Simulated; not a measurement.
Values are calculated unless marked as measured or tabulated.
W II, configuration [Xe] 4f14 5d4 6s1.

Level of theory: Dirac Kohn-Sham, SOGGA, spin-unpolarised, spherical densities, point nucleus; open shells fill j = l - 1/2 first (a radial shooting solver on a logarithmic mesh with Libxc functionals).

Energy parts (Ry):
| part | energy |
|---|---|
| total | -32320.5556 |
| kinetic | 36421.2822 |
| electron-nucleus | -80717.2403 |
| Hartree | 12614.4621 |
| exchange-correlation | -639.0597 |

Orbitals (lengths in bohr, moments of r in powers of bohr):
\begin{tabular}{lrrr}
orbital & occ. & eigenvalue (Ry) & <r> \\ \hline
1s1/2 & 2 & -5099.399 & 0.01835 \\
2s1/2 & 2 & -879.9591 & 0.07695 \\
2p1/2 & 2 & -841.5047 & 0.06366 \\
2p3/2 & 4 & -742.1255 & 0.07162 \\
3s1/2 & 2 & -203.0129 & 0.2006 \\
3p1/2 & 2 & -185.8944 & 0.1906 \\
3p3/2 & 4 & -164.4071 & 0.2054 \\
3d3/2 & 4 & -135.5883 & 0.1797 \\
3d5/2 & 6 & -130.9148 & 0.1842 \\
4s1/2 & 2 & -42.25583 & 0.4495 \\
4p1/2 & 2 & -35.16013 & 0.4546 \\
4p3/2 & 4 & -30.17468 & 0.4880 \\
4d3/2 & 4 & -18.52347 & 0.5049 \\
4d5/2 & 6 & -17.60496 & 0.5163 \\
5s1/2 & 2 & -6.30544 & 1.069 \\
5p1/2 & 2 & -4.20748 & 1.179 \\
5p3/2 & 4 & -3.48682 & 1.284 \\
4f5/2 & 6 & -3.02738 & 0.6034 \\
4f7/2 & 8 & -2.86296 & 0.6131 \\
6s1/2 & 1 & -0.87917 & 2.967 \\
5d3/2 & 4 & -0.87040 & 1.937 \\
5d5/2 & 0 & -0.81401 & 2.011 \\
\end{tabular}

The highest occupied level is 5d3/2 at -11.842 eV. Summed over all electrons, <r^2> = 53.48 bohr^2, which gives a Langevin (diamagnetic) susceptibility term of -42.4 x 10^-6 cm^3/mol. The density falls to 0.001 e/bohr^3 at r = 4.29 bohr. For comparison, the ionisation energy in NIST's Atomic Spectra Database is 16.4 eV (semi-empirical). In exact Kohn-Sham theory the highest level is minus the ionisation energy, but local and semilocal functionals leave it too shallow, through self-interaction and a potential that decays too fast; potentials with the right tail come closer.

Run on one thread of a shared host, so times are rough (Arm Neoverse N1): 0.27 s of CPU time, 0.27 s wall, 16 iterations on 2648 mesh points.

Beside tabulated values, note that spin-unpolarised runs miss the spin-polarisation part of the exchange energy of open shells.
